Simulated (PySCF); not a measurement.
# Dipole moment and polarisability of `N#CC1(S)CC=CC1`

Compound: C₆H₇NS.
Structure used (GFN2-xTB), in Å, numbered top down from 1:
```xyz
15
C6H7NS angstrom
N      1.8718    1.7674    1.6886
C      1.3209    0.9939    1.0507
C      0.6497    0.0216    0.2334
S      1.9369   -1.2253   -0.2623
C     -0.4720   -0.7107    1.0044
C     -1.6489   -0.6356    0.0821
C     -1.4091    0.0991   -0.9889
C     -0.0215    0.6631   -1.0031
H      2.8333   -0.3399   -0.6986
H     -0.1885   -1.7419    1.2257
H     -0.6838   -0.2146    1.9564
H     -2.5687   -1.1395    0.3202
H     -2.0960    0.3078   -1.7896
H     -0.0380    1.7543   -0.9180
H      0.5094    0.4084   -1.9228
```

Level: CAM-B3LYP/def2-SVPD (PySCF), static field, nuclei fixed, core orbitals frozen in the response. The polarisability tensor in these axes (au):

```
x   92.86  3.04  2.98
y    3.04 85.45  1.73
z    2.98  1.73 86.23
```

Task: Give the principal values, the mean and the anisotropy Δα = √{½[(α1 − α2)² + (α2 − α3)² + (α1 − α3)²]}.

Result: Principal values 84.00, 85.31 and 95.23 au; mean 88.18 au = 13.07 Å³ = 14.54 × 10⁻⁴⁰ C²·m²/J; Δα = 10.64 au (12 % of the mean).

Task: What is the dipole moment, and where does it point?

Result: (-2.48, -1.38, -2.22) D, 3.60 D in size, pointing from the negative to the positive side. Measured along this direction, the outermost atoms are N1 at the negative end and H13 at the positive end.

Task: Find the Langevin capture rate constant for NH4+ (18.034 u) meeting this molecule (125.030 u), k = 2.342 × 10⁻⁹ cm³/s × √(α in Å³ / reduced mass in u).

Result: The reduced mass is 15.76 u, so k = 2.13 × 10⁻⁹ cm³/s. The formula leaves out the permanent dipole, which adds to the capture rate.

Task: Sum over states: ᾱ = Σ f/ω², ω in Eh. What share falls to these 8 lowest TDDFT singlets (eV, f)? 5.20, 0.0012; 6.34, 0.0256; 6.63, 0.0108; 7.21, 0.1288; 7.24, 0.0092; 7.33, 0.0408; 7.42, 0.0186; 7.50, 0.0302.

Result: They add up to 3.86 au, 4.4 % of the 88.18 au; the largest single term is 1.83 au, from the state at 7.21 eV. Terms in order: 0.03, 0.47, 0.18, 1.83, 0.13, 0.56, 0.25, 0.40 au. Higher excitations give the rest. The strengths listed sum to 0.265.

Task: What molar refraction does this α imply?

Result: Lorentz–Lorenz: R = (4π/3)N_A α = 2.5225 cm³/(mol·Å³) × 13.07 Å³ = 33.0 cm³/mol, in the limit of long wavelengths.

Task: How large is μ²/3kT at 350 K beside α?

Result: In Gaussian units μ²/3kT = 89.50 Å³ against 13.07 Å³, a ratio of 6.85; the Debye molar polarisation (4π/3)N_A(α + μ²/3kT) is 258.7 cm³/mol, leaving out the vibrational part.

Geometry: GFN2-xTB, one conformer, isolated molecule.

Run time: the TDDFT CAM-B3LYP/def2-SVPD run behind this (15 atoms in its input) needed 85 s on one thread (processor not recorded).
